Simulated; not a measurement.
Reactions of C₇H₁₀ (`C=CC(C=C)=CC`).

Calculated with an electronic-structure code (gas phase, PBE0-D4/def2-TZVP geometries, no zero-point term in ΔE). CBS: MP2 limit from def2 TZ/QZ plus the TZ coupled-cluster correction, frozen cores. This one scheme is used for every species. Double bonds are as drawn, so ΔE can hold a change between cis and trans. DFT in def2-TZVPP. B3LYP here is the variant with VWN-RPA as its local correlation; programs differ in this. For Ge outer-core shells are correlated without core-valence functions, which leaves a few kJ/mol of doubt a bond. Scalar relativity is left out up to krypton. One conformer a species, not always the lowest.

```csv
reaction,CCSD(T)/CBS(def2) (kJ/mol)
`C=CC(C=C)=CC` + `C=C(N)S` → `C=CNC(=C)S` + `C=C/C=C/C`,12
`C=CC(C=C)=CC` + `CNC` → `C=CN(C)C` + `C=C/C=C/C`,-6
`C=CC(C=C)=CC` + `OCCO` → `C=COCCO` + `C=C/C=C/C`,?
`C=CC(C=C)=CC` + `Cl[SiH2][NH][GeH3]` → `C=C[N]([GeH3])[SiH2]Cl` + `C=C/C=C/C`,14
```

Problem. Fill in the missing values. (An estimate is asked.)

Solution. The program gave: `C=CC(C=C)=CC` + `OCCO` → `C=COCCO` + `C=C/C=C/C`: +17.0 kJ/mol.

Largest T1 diagnostic: 0.013, for `C=CNC(=C)S`.

Wall-clock times of runs on species here: PBE0-D4/def2-TZVP vibrational analysis (6 runs), 67 s to 3.2 min each. They ran on 2 to 4 threads of Arm Neoverse V1 or Intel Xeon 6975P-C (where recorded). Some shared hosts; development build.
